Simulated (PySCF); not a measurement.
C₆H₁₃BO.
SMILES: `COC[C@H]1BCCC1`

Level: wB97X-D/def2-SVPD in PySCF, non-relativistic, on one gas-phase PBE0-D3(BJ)/def2-SVP geometry that isn't relaxed in the solvent. The solvent is an IEF-PCM continuum (van der Waals radii × 1.2), and excitations are vertical TDDFT with non-equilibrium linear response and a frozen core. Only the electrostatic response of the medium enters.

Gas-phase singlets (H = HOMO, L = LUMO):

| state | E (eV) | λ (nm) | f | leading configuration |
| --- | --- | --- | --- | --- |
| S1 | 5.862 | 212 | 0.000 | H-1→L 77% |
| S2 | 6.329 | 196 | 0.004 | H-2→L 71% |
| S3 | 6.691 | 185 | 0.004 | H→L 64% |
| S4 | 7.431 | 167 | 0.037 | H→L+1 47% |
| S5 | 7.652 | 162 | 0.013 | H-3→L 51% |

Question: What are the lowest 5 singlets in chloroform (ε = 4.711)?

Answer: 
```tsv
state	E (eV)	λ (nm)	f	leading configuration	change by rank (eV)
S1	5.816	213	0.000	H-1→L 76%	-0.046
S2	6.328	196	0.005	H-2→L 64%	-0.001
S3	6.654	186	0.004	H→L 62%	-0.037
S4	7.444	167	0.037	H→L+1 43%	+0.013
S5	7.610	163	0.022	H-3→L 44%	-0.042
```

Question: The ground-state energy changes by -0.072 eV from gas to chloroform. By how much does the total energy of gas-phase S1 change?

Answer: E(S1) = E(S0) + excitation energy, so it changes by -0.072 − 0.046 = -0.118 eV: it is lowered more than the ground state, which is what a red shift means. This is the vertical state, with the slow part of the continuum still set for S0.

Question: How do the frontier levels move from gas to chloroform?

Answer: 
```json
{"orbital": "LUMO+2", "gas (eV)": "2.63", "solvent (eV)": "2.76", "change (eV)": "+0.13"}
{"orbital": "LUMO+1", "gas (eV)": "2.17", "solvent (eV)": "2.21", "change (eV)": "+0.04"}
{"orbital": "LUMO", "gas (eV)": "1.33", "solvent (eV)": "1.34", "change (eV)": "+0.01"}
{"orbital": "HOMO", "gas (eV)": "-9.33", "solvent (eV)": "-9.29", "change (eV)": "+0.04"}
{"orbital": "HOMO-1", "gas (eV)": "-10.01", "solvent (eV)": "-9.96", "change (eV)": "+0.05"}
{"orbital": "HOMO-2", "gas (eV)": "-10.50", "solvent (eV)": "-10.49", "change (eV)": "+0.01"}
{"orbital": "HOMO-3", "gas (eV)": "-10.79", "solvent (eV)": "-10.75", "change (eV)": "+0.04"}
```

The HOMO–LUMO gap goes from 10.66 to 10.63 eV.

The run took 2.2 min of wall time on an Arm Neoverse N1 with one thread, no GPU, shared host with 64 logical CPUs at a one-minute load of 62, and the process peaked at 1.4 GiB of memory. This is the whole response run at wB97X-D/def2-SVPD in chloroform, SCF included.

wB97X-D is run here without its empirical dispersion term; that term would change no orbital, density or response property at a fixed geometry.
